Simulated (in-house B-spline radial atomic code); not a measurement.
# Solving the quasi-particle equation for 7s up of Ra⁺

Configuration [Rn] 7s1, highest spin, start HSE06; correlation leaves out the 4 deepest shells. Computed with an all-electron radial atomic-structure program (B-spline basis): all electrons, scalar-relativistic (spin-free one-electron X2C), finite nucleus, each spin shell either full or empty, empty states to l = 9 with an (l + 1/2)⁻⁴ tail; G0W0 by contour deformation at full frequency.

RPA overbinds a lone outer s electron by self-correlation, and G0W0 tends to as well.

At the mean-field level ε = -8.16 eV the matrix elements are Σx = -7.69 eV, v_xc = -6.406 eV and Σc(ε) = -1.337 eV, and the slope of the correlation self-energy is dΣc/dω = -0.1099. The quasi-particle energy solves E = ε + Σx − v_xc + Σc(E).

Question: What does the linearised equation give?

Answer: Z = 1/(1 − dΣc/dω) = 1/1.1099 = 0.9010. The first-order shift is Σx − v_xc + Σc(ε) = -7.69 − (-6.406) + (-1.337) = -2.621 eV, so E ≈ ε + Z × shift = -8.16 + 0.9010 × (-2.621) = -10.522 eV.

Question: How does that compare with the full solution and with static screening?

Answer: Solving the equation at full frequency dependence gives E = -10.547 eV, where Σc = -1.103 eV and the weight is 0.910; the linearised value is off by 25 meV. Leaving Z out would give -10.781 eV. Static COHSEX puts -2.317 eV in place of Σc and gives -11.761 eV, 1.21 eV deeper. The tabulated removal energy is 10.147 eV (NIST, measured); the run leaves out spin-orbit coupling, Breit and QED terms.

Cost: the run behind this took 14 s (wall time) on one thread of Intel Xeon Platinum 8488C (Sapphire Rapids). The host was shared with other jobs.
